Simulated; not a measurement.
A set of 12 reactions (ligand exchange), with CCSD(T)/CBS values in kJ/mol:

```csv
reaction,ΔE
`CC#[C][GeH3]` + `N=C=O` → `O=C=[N][GeH3]` + `C#CC`,-22.1
`N[SiH2]N[SiH2]Cl` + `CN[SiH2]O` → `CN([SiH2]O)[SiH2]Cl` + `N[SiH2]N`,7.1
`FC(F)(F)[O][SnH3]` + HBr → `[Br][SnH3]` + `OC(F)(F)F`,-63.7
`O=CB(F)[SiH3]` + `NCF` → `FCN[SiH3]` + `O=CBF`,-61.3
`[SiH3][BH][GeH2][Cl]` + CH₃OH → `COB[SiH3]` + `[Cl][GeH3]`,-145.8
`Cl[CH2][AlH][Cl]` + `CNC` → `C[N](C)[AlH][Cl]` + `CCl`,-91.7
`CBOC(C)=O` + `NCF` → `CBNCF` + `CC(=O)O`,-21.2
`C[SiH2]B1N[SiH2]1` + `O[AsH2]` → `C[SiH2][AsH]O` + `B1N[SiH2]1`,-30.8
`C=C([SiH3])C[SiH3]` + `C[N](C)[Y]([OH])[OH]` → `C[N](C)[Y]([OH])[O][SiH3]` + `C=CC[SiH3]`,-117.6
`C[S][Sn][O][SiH3]` + `C=C(S)Cl` → `C=C(Cl)S[SiH3]` + `C[S][Sn][OH]`,53.2
`CO[SiH2][SiH](O)F` + `NBS` → `O[SiH](F)NBS` + `CO[SiH3]`,-89.1
`N[SiH]([SiH3])BF` + `C=N` → `C=N[SiH](N)[SiH3]` + `BF`,-73.0
```

Gas-phase electronic energies from the program, PBE0-D4/def2-TZVP geometries. CCSD(T)/CBS adds triple-zeta CCSD(T) − MP2 to the extrapolated MP2 energy (def2 sets, frozen cores). This one scheme is used for every species. Functionals use def2-TZVPP. B3LYP here is the variant with VWN-RPA as its local correlation; programs differ in this. def2 core potentials past Kr. For As, Br, Ge, Sn, Y outer-core shells are correlated without core-valence functions, which leaves a few kJ/mol of doubt a bond. Scalar relativity is left out up to krypton. One conformer a species, not always the lowest. Close contacts that the SMILES don't draw, and that count in the energies: Al···Cl 2.46 Å in `Cl[CH2][AlH][Cl]`.

Q: Give the mean, mean absolute and largest difference (level minus CCSD(T)/CBS, kJ/mol) for: r2SCAN-D4, PBE0-D4, B3LYP-D4, PBE, r2SCAN, PBE0, B3LYP, HF/def2-TZVPP, MP2/def2-TZVPP, SCS-MP2/def2-TZVPP, CCSD/def2-TZVPP, CCSD(T)/def2-TZVPP, MP2/def2-QZVPP, SCS-MP2/def2-QZVPP. (Best estimate.)

A: Computed: 
```csv
level,mean,mean absolute,largest
r2SCAN-D4,1.2,3.1,7.2
PBE0-D4,2.8,6.5,14.4
B3LYP-D4,0.0,2.4,-8.1
PBE,5.8,10.0,23.7
r2SCAN,1.3,3.5,7.3
PBE0,3.0,7.1,15.4
B3LYP,0.5,4.4,-11.5
HF/def2-TZVPP,-5.9,12.9,-29.0
MP2/def2-TZVPP,-3.6,4.0,-11.3
SCS-MP2/def2-TZVPP,-3.2,5.3,-10.0
CCSD/def2-TZVPP,-0.3,2.7,6.9
CCSD(T)/def2-TZVPP,0.3,2.0,4.5
MP2/def2-QZVPP,-3.9,4.0,-12.0
SCS-MP2/def2-QZVPP,-3.5,4.9,-10.6
```

The largest T1 diagnostic in the set is 0.018, for `N=C=O` (customary mark 0.02).

CCSD(T)/CBS is a level of theory with its own doubt, and the functionals carry their triple-zeta basis error, so these figures describe this set and don't rank the functionals.

Wall-clock times of runs on species here (2 to 17 atoms): PBE0-D4/def2-TZVPP single point (47 runs), 0.3 to 13 s each on 2 to 4 threads, plus one NVIDIA H100 GPU for 5 of the runs; r2SCAN-D4/def2-TZVPP single point (47 runs), 0.7 to 15 s each on 2 to 4 threads, plus one NVIDIA H100 GPU for 5 of the runs; PBE0-D4/def2-TZVP relaxation (47 runs), 1.9 s to 8.1 min each on 2 to 4 threads, plus one NVIDIA H100 GPU for 5 of the runs; PBE0-D4/def2-TZVP vibrational analysis (35 runs), 2.1 s to 6.1 min each on 2 to 4 threads, plus one NVIDIA H100 GPU for one of the runs. They ran on various AMD EPYC, Arm Neoverse and Intel Xeon processors (where recorded). Some hosts and some GPUs were shared with other jobs. The program was a development build.
